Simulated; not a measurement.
Ho I, configuration [Kr] 4d10 4f11 5s2 5p5.5 6s2 5d0.5 (fractional occupations, a model configuration). Method: scalar-relativistic Kohn-Sham, PBE, spin-polarised, spherical densities, finite nucleus; open shells are filled with parallel spins first (spin-orbit coupling, left out, can overturn this in heavy ions); Fermi nuclear charge, rms radius 5.2022 fm; computed with a radial shooting solver on a logarithmic mesh with Libxc functionals.

Unscreened Slater integrals over Kohn-Sham orbitals (cm^-1). They are taken over the spin-up orbitals. Empty in this configuration: 6p.

integral,value
"F0(5d,5d)",66938
"F2(5d,5d)",31753
"F4(5d,5d)",20055
"F0(5d,6s)",56032
"G2(5d,6s)",20506
"F0(5d,4f)",91543
"F2(5d,4f)",18908
"F4(5d,4f)",8879.4
"G1(5d,4f)",9908.4
"G3(5d,4f)",7293.7
"G5(5d,4f)",5382.1
"F0(5d,5p)",85662
"F2(5d,5p)",35194
"G1(5d,5p)",38318
"G3(5d,5p)",23168
"F0(5d,6p)",42829
"F2(5d,6p)",15560
"G1(5d,6p)",13184
"G3(5d,6p)",8710.5
"F0(6s,6s)",50851
"F0(6s,4f)",66612
"G3(6s,4f)",2203.7
"F0(6s,5p)",64036
"G1(6s,5p)",4466.7
"F0(6s,6p)",40860
"G1(6s,6p)",23245
"F0(4f,4f)",249180
"F2(4f,4f)",115170
"F4(4f,4f)",71660
"F6(4f,4f)",51391
"F0(4f,5p)",157440
"F2(4f,5p)",53867
"G2(4f,5p)",29379
"G4(4f,5p)",22239
"F0(4f,6p)",47212
"F2(4f,6p)",4074.2
"G2(4f,6p)",1020.5
"G4(4f,6p)",896.68
"F0(5p,5p)",131620
"F2(5p,5p)",70567
"F0(5p,6p)",46081
"F2(5p,6p)",7829.5
"G0(5p,6p)",1358.2
"G2(5p,6p)",1763.5
"F0(6p,6p)",35437
"F2(6p,6p)",18683

Derived for the open shells (J is the average intra-shell exchange parameter used in DFT+U). 4f: F4/F2 = 0.622, F6/F2 = 0.446, J = (286 F2 + 195 F4 + 250 F6)/6435 = 9287 cm^-1. 5p: J = F2/5 = 14110 cm^-1. 5d: Racah B = F2/49 - 5 F4/441 = 420.6 cm^-1, C = 35 F4/441 = 1592 cm^-1, C/B = 3.78, F4/F2 = 0.632, J = (F2 + F4)/14 = 3701 cm^-1.

Run time: the calculation behind this needed 5.8 s of wall time on one thread (processor not recorded).
